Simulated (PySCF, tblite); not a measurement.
Isomers of C6H13F2NSi, one GFN2-xTB conformer each. Single-point energies are computed at PBE0/pcSseg-1 (PySCF, gas phase, no added dispersion term), electronic only.

```
                   SMILES  GFN2-xTB relative energy (kJ/mol)
C=C[C@](C)(N)C[SiH2]C(F)F                              137.2
   CC/C(=C/C(F)F)CN[SiH3]                                0.0
```

Conformers: `[CH2:1]=[CH:2][C@:3]([CH3:4])([NH2:5])[CH2:6][SiH2:7][CH:8]([F:9])[F:10]` with C1–C2–C3–C4 -93°, C2–C3–N5–H 83° and -38°, C2–C3–C6–Si7 146°, C3–C6–Si7–C8 164°, C6–Si7–C8–F9 -61°; `[CH3:1][CH2:2]/[C:3](=[CH:4]/[CH:5]([F:6])[F:7])[CH2:8][NH:9][SiH3:10]` with C1–C2–C3–C4 -98°, C3–C4–C5–F6 63°, C2–C3–C8–N9 82°, C3–C8–N9–Si10 -147°.

Task: What does PBE0/pcSseg-1 give for the same structures?

Result: 
```
                   SMILES  PBE0/pcSseg-1 E (Eh)  PBE0/pcSseg-1 (kJ/mol)  GFN2-xTB (kJ/mol)  point group
   CC/C(=C/C(F)F)CN[SiH3]            -779.65876                     0.0                0.0           C1
C=C[C@](C)(N)C[SiH2]C(F)F            -779.63554                    61.0              137.2           C1
```

Both levels put the same isomer lowest. As drawn, the higher has an Si–C bond, which the lower lacks.

Task: Which frontier levels, dipoles and rotational constants go with these structures?

Result: 
| SMILES | HOMO (eV, PBE0/pcSseg-1) | LUMO (eV) | dipole (D) | A, B, C (MHz) |
| --- | --- | --- | --- | --- |
| CC/C(=C/C(F)F)CN[SiH3] | -6.92 | -0.44 | 2.18 | 1200, 670.1, 454.1 |
| C=C[C@](C)(N)C[SiH2]C(F)F | -7.17 | -0.17 | 5.39 | 2265, 516.5, 490.9 |

Task: What happens when harmonic zero-point energies from GFN2-xTB frequencies are added?

Result: 
| SMILES | ZPE (kJ/mol) | electronic (kJ/mol) | with ZPE (kJ/mol) |
| --- | --- | --- | --- |
| CC/C(=C/C(F)F)CN[SiH3] | 465.6 | 0.0 | 0.0 |
| C=C[C@](C)(N)C[SiH2]C(F)F | 470.1 | 61.0 | 65.4 |

The zero-point energies span 4.5 kJ/mol. The order is unchanged.

Task: As an exercise, what shares would exp(−E/RT) give at 2000 K from these electronic energies alone (no entropy, no degeneracies)?

Result: RT = 16.629 kJ/mol: CC/C(=C/C(F)F)CN[SiH3] 97.5 %, C=C[C@](C)(N)C[SiH2]C(F)F 2.5 %.

Wall times with 23 atoms in the input: PBE0/pcSseg-1 NMR shielding in PySCF (2 runs), 70 s to 3 min each. They ran on one thread of Arm Neoverse V1 or Intel Xeon at 2.5 GHz. The times give a sense of scale. The hosts were shared, so the times are rough.
